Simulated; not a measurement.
Results of a calculation; reference values are marked as such.
Lv, 116 electrons, occupied as [Rn] 5f14 6d10 7s2 7p4 (a chosen configuration; the ground configuration is not known).

Level of theory: scalar-relativistic Kohn-Sham, SCAN, spin-polarised, spherical densities, finite nucleus; open shells are filled with parallel spins first (spin-orbit coupling, left out, can overturn this in heavy ions); meta-GGA in the generalised Kohn-Sham scheme; Fermi nuclear charge, rms radius 6.12 fm (estimated from 0.836 A^(1/3) + 0.57 fm) (a radial shooting solver on a logarithmic mesh with Libxc functionals).

Energy parts (hartree):
total: -51653.0250
kinetic: 70734.4480
electron-nucleus: -139765.2901
Hartree: 18109.2241
exchange-correlation: -731.4070

Orbitals (lengths in bohr, moments of r in powers of bohr):
| orbital | occ. | eigenvalue (hartree) | <r^4> |
|---|---|---|---|
| 1s up | 1 | -7798.040 | 4.918e-08 |
| 1s down | 1 | -7798.040 | 4.918e-08 |
| 2s up | 1 | -1619.012 | 5.816e-06 |
| 2s down | 1 | -1619.012 | 5.816e-06 |
| 2p up | 3 | -1182.389 | 7.700e-06 |
| 2p down | 3 | -1182.388 | 7.700e-06 |
| 3s up | 1 | -438.7872 | 0.0002092 |
| 3s down | 1 | -438.7864 | 0.0002092 |
| 3p up | 3 | -322.7180 | 0.0003325 |
| 3p down | 3 | -322.7173 | 0.0003325 |
| 3d up | 5 | -257.4114 | 0.0002732 |
| 3d down | 5 | -257.4107 | 0.0002732 |
| 4s up | 1 | -128.3085 | 0.003885 |
| 4s down | 1 | -128.3078 | 0.003885 |
| 4p up | 3 | -90.79599 | 0.006642 |
| 4p down | 3 | -90.79550 | 0.006642 |
| 4d up | 5 | -65.89047 | 0.008139 |
| 4d down | 5 | -65.88982 | 0.008139 |
| 4f up | 7 | -43.52617 | 0.007245 |
| 4f down | 7 | -43.52538 | 0.007245 |
| 5s down | 1 | -34.76022 | 0.05491 |
| 5s up | 1 | -34.76008 | 0.05489 |
| 5p down | 3 | -22.21786 | 0.1030 |
| 5p up | 3 | -22.21586 | 0.1030 |
| 5d down | 5 | -12.98810 | 0.1720 |
| 5d up | 5 | -12.98640 | 0.1719 |
| 6s down | 1 | -6.98745 | 0.8767 |
| 6s up | 1 | -6.97981 | 0.8705 |
| 5f up | 7 | -4.64412 | 0.3590 |
| 5f down | 7 | -4.64318 | 0.3597 |
| 6p down | 3 | -3.48344 | 2.177 |
| 6p up | 3 | -3.46911 | 2.173 |
| 6d down | 5 | -0.97803 | 7.928 |
| 6d up | 5 | -0.97599 | 8.298 |
| 7s up | 1 | -0.80166 | 30.98 |
| 7s down | 1 | -0.77914 | 28.52 |
| 7p up | 3 | -0.22293 | 164.1 |
| 7p down | 1 | -0.17339 | 182.8 |

The highest occupied level is 7p down at -4.718 eV. The electron density at the nucleus is 5.914e+07 e/bohr^3 (large components only). Summed over all electrons, <r^2> = 95.68 bohr^2, which gives a Langevin (diamagnetic) susceptibility term of -75.8 x 10^-6 cm^3/mol. The spin density at the nucleus is -147.4 e/bohr^3 (1s -3.2, 2s 1.5, 3s 3.2, 4s 4.5, 5s 15.7, 6s 48.5, 7s -217.6).

The calculation behind this took 0.61 s on one thread (processor not recorded).
